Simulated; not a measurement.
The gradient vanishes at this geometry of ZrCl2(OH).

```xyz
5

Zr    -0.3914     0.1484    -0.2719
Cl    -2.2921    -1.2409    -0.3821
Cl    -0.2752     2.2133    -1.4020
O      1.1012    -0.4168     0.7652
H      1.8575    -0.7039     1.2908
```
Charge 0, spin multiplicity 2.

Task: Is this stationary point a minimum or a saddle point for PBE/def2-TZVP with def2 ECPs, unrestricted? Give the evidence from the Hessian.

Result: Minimum. Vibrational wavenumbers (cm⁻¹): 56, 88, 120, 169, 348, 361 (the lowest ones). No other multiplicity that converged ends lower. At this point <S²> = 0.75. Spin–orbit coupling is left out, which matters for heavy atoms.
